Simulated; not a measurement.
Values are calculated unless marked as measured or tabulated.
Sm2+, configuration [Kr] 4d10 4f6 5s2 5p4 6s2 (not the ground configuration).

Level of theory: scalar-relativistic Kohn-Sham, r2SCAN, spin-polarised, spherical densities, finite nucleus; open shells are filled with parallel spins first (spin-orbit coupling, left out, can overturn this in heavy ions); meta-GGA in the generalised Kohn-Sham scheme; Fermi nuclear charge, rms radius 5.0819 fm (a radial shooting solver on a logarithmic mesh with Libxc functionals).

Energy parts (hartree):
total: -10425.5641
kinetic: 11143.7356
electron-nucleus: -25329.2749
Hartree: 3995.3280
exchange-correlation: -235.3528

Orbitals (lengths in bohr, moments of r in powers of bohr; r(90%) holds 90 % of the orbital's charge):
| orbital | occ. | eigenvalue (hartree) | r(90%) | <r^2> |
|---|---|---|---|---|
| 1s up | 1 | -1718.742 | 0.0411 | 0.0007051 |
| 1s down | 1 | -1718.734 | 0.0411 | 0.0007051 |
| 2s up | 1 | -282.3406 | 0.150 | 0.01111 |
| 2s down | 1 | -282.3401 | 0.150 | 0.01110 |
| 2p up | 3 | -251.8355 | 0.139 | 0.008920 |
| 2p down | 3 | -251.8308 | 0.139 | 0.008920 |
| 3s up | 1 | -62.83655 | 0.373 | 0.07408 |
| 3s down | 1 | -62.74401 | 0.373 | 0.07394 |
| 3p up | 3 | -53.24806 | 0.379 | 0.07427 |
| 3p down | 3 | -53.15391 | 0.378 | 0.07410 |
| 3d up | 5 | -40.26116 | 0.360 | 0.06283 |
| 3d down | 5 | -40.18613 | 0.360 | 0.06262 |
| 4s up | 1 | -13.40124 | 0.833 | 0.3794 |
| 4s down | 1 | -13.16018 | 0.832 | 0.3792 |
| 4p up | 3 | -10.23741 | 0.893 | 0.4287 |
| 4p down | 3 | -9.99433 | 0.892 | 0.4281 |
| 4d up | 5 | -5.78275 | 1.01 | 0.5241 |
| 4d down | 5 | -5.53285 | 1.01 | 0.5230 |
| 5s up | 1 | -2.55630 | 1.96 | 2.111 |
| 5s down | 1 | -2.31933 | 2.01 | 2.196 |
| 5p up | 3 | -1.75124 | 2.26 | 2.762 |
| 5p down | 1 | -1.54958 | 2.36 | 2.972 |
| 4f up | 6 | -1.02483 | 1.58 | 1.098 |
| 4f down | 0 | -0.77688 | 1.68 | 1.232 |
| 5d up | 0 | -0.74835 | 3.29 | 5.472 |
| 6s up | 1 | -0.64914 | 4.63 | 11.92 |
| 5d down | 0 | -0.63869 | 3.69 | 6.735 |
| 6s down | 1 | -0.62560 | 4.79 | 12.81 |
| 6p up | 0 | -0.46499 | 5.31 | 15.78 |
| 6p down | 0 | -0.45086 | 5.53 | 17.04 |

The highest occupied level is 6s down at -17.024 eV. The configuration is held as typed, so some empty levels lie below it. Summed over all electrons, <r^2> = 56.74 bohr^2, which gives a Langevin (diamagnetic) susceptibility term of -44.9 x 10^-6 cm^3/mol.

Cost: the calculation behind this needed 0.31 s of wall time on one thread of Intel Xeon Platinum 8488C. The host was shared with other jobs.
